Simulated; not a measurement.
Reactions of C$_{2}$H$_{3}$ClS (`C=C(S)Cl`).

Isolated molecules relaxed with PBE0-D4/def2-TZVP; ΔE leaves out vibrations. CCSD(T)/CBS adds triple-zeta CCSD(T) − MP2 to the extrapolated MP2 energy (def2 sets, frozen cores). This one scheme is used for every species. Elements past krypton have def2 core potentials. For I, Se outer-core shells are correlated without core-valence functions, which leaves a few kJ/mol of doubt a bond. Scalar relativity is left out up to krypton. Each species was taken in one conformer, which may not be the lowest.

```csv
reaction,CCSD(T)/CBS(def2) (kcal/mol)
`C=C(S)Cl` + `C[SeH]` → `C=C(S)C[SeH]` + HCl,-9.6
`C=C(S)Cl` + HI → `C=C(Cl)I` + H₂S,1.5
`C=C(S)Cl` + `[CH3][AlH2]` → `C=[C](Cl)[AlH][CH3]` + H₂S,-16.1
`C=C(S)Cl` + CH₃OH → `C=C(S)OC` + HCl,?
```

(1) Fill in the missing values. (Estimate.)

Largest T1 diagnostic: 0.012, for `C=C(S)OC`.

## Answers

(1) The calculation gave: `C=C(S)Cl` + CH₃OH → `C=C(S)OC` + HCl: -4.3 kcal/mol.

Wall times of runs on species here: PBE0-D4/def2-TZVP vibrational analysis (8 runs), 1.5 s to 1.9 min each. They ran on 2 threads of Arm Neoverse V1 or Arm Neoverse V2 (where recorded). Some shared hosts; development build.
